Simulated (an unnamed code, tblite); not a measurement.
Spin states of AuMe3(PF3) (C₃H₉AuF₃P), formally d⁸, each relaxed with PBE-D4/def2-SVP in the unnamed code. Electronic energies in the gas phase.

In the def2 sets Au takes a core potential; there is no spin–orbit coupling. The xTB rows come from tblite. Correlated methods freeze 11 core orbitals; core or outer-core shells of Au are correlated, in sets that lack core-valence functions.

Singlet geometry:

```xyz
17

Au   -0.061    0.088    0.018
C     1.607   -0.386    1.308
H     2.549   -0.052    0.825
H     1.696   -1.467    1.540
H     1.487    0.162    2.262
C    -0.291    1.868    1.057
H    -0.962    2.555    0.512
H     0.707    2.322    1.203
H    -0.726    1.609    2.043
C    -1.719    0.664   -1.208
H    -1.438    1.571   -1.782
H    -2.578    0.913   -0.554
H    -2.031   -0.124   -1.921
P     0.317   -1.931   -1.073
F    -0.617   -2.452   -2.267
F     0.322   -3.258   -0.176
F     1.740   -2.082   -1.788
```

Triplet geometry:

```xyz
17

Au    0.4141   -0.5329    0.4682
C    -1.5768   -1.0503    1.1797
H    -2.2735   -0.6869    0.4037
H    -1.7007   -0.5202    2.1424
H    -1.5945   -2.1493    1.2977
C     1.5839    0.9369    1.5635
H     2.3857    1.2800    0.8833
H     1.9830    0.4172    2.4539
H     0.8824    1.7506    1.8266
C     1.2302   -1.5173   -1.2899
H     1.3426   -2.5848   -1.0251
H     2.2024   -1.0348   -1.5036
H     0.4912   -1.3543   -2.0957
P    -0.7328    1.7096   -1.5273
F    -1.3929    2.8268   -2.5032
F    -1.6250    2.0569   -0.2144
F    -1.6193    0.4528   -2.0599
```

Only these spin states were relaxed. The triplet has other bonds than the singlet, so the gap mixes isomer and spin.

Second-order perturbation terms are unreliable where d shells bring near-degenerate states, and here MP2/def2-TZVP lies more than 0.4 eV from the median of the functionals without such a term.

| level | triplet − singlet (kJ/mol) | lowest of these | remarks |
| --- | --- | --- | --- |
| GFN1-xTB | 191.5 | singlet | – |
| HF/def2-TZVP | 139.6 | singlet | – |
| PBE0-D4/def2-TZVP | 223.1 | singlet | – |
| MP2/def2-TZVP | 285.5 | singlet | test for broken spin undecided (singlet) |

(1) Estimate the rows for GFN2-xTB, PBE-D4/def2-TZVP, r2SCAN-D4/def2-TZVP.

(2) How do the metal–ligand distances follow the spin state?

## Answers

(1) 
| level | triplet − singlet (kJ/mol) | lowest of these |
| --- | --- | --- |
| GFN2-xTB | 124.5 | singlet |
| PBE-D4/def2-TZVP | 215.8 | singlet |
| r2SCAN-D4/def2-TZVP | 216.2 | singlet |

The xTB methods have no spin-polarisation term.

(2) 
| state | donor atoms | mean metal–ligand distance (Å) | range (Å) | Mulliken spin on the metal (PBE0) |
| --- | --- | --- | --- | --- |
| singlet | 4 | 2.176 | 2.07–2.33 | 0 |
| triplet | 3 | 2.175 | 2.17–2.18 | 0.38 |

⟨S²⟩ at PBE0-D4/def2-TZVP: singlet 0.00 (pure 0.00), triplet 2.01 (pure 2.00). The unpaired electrons of the triplet sit mostly on the ligands.

Cost: timed runs behind this (inputs of 17 atoms; wall time), on Arm Neoverse N1. Among them: PBE-D4/def2-TZVP single point in the unnamed code (2 runs), 8.5 to 15 s each on 4 threads; r2SCAN-D4/def2-TZVP single point in the unnamed code (2 runs), 18 to 32 s each on 4 threads; MP2/def2-TZVP single point in the unnamed code (2 runs), 19 to 42 s each on 4 threads; PBE0-D4/def2-TZVP single point in the unnamed code (2 runs), 24 to 41 s each on 4 threads; PBE-D4/def2-SVP relaxation in the unnamed code (2 runs), 1.7 to 5.3 min each on 4 threads. Each time covers all that its run computed. The hosts were shared, so the times are rough. The unnamed code was a development build.
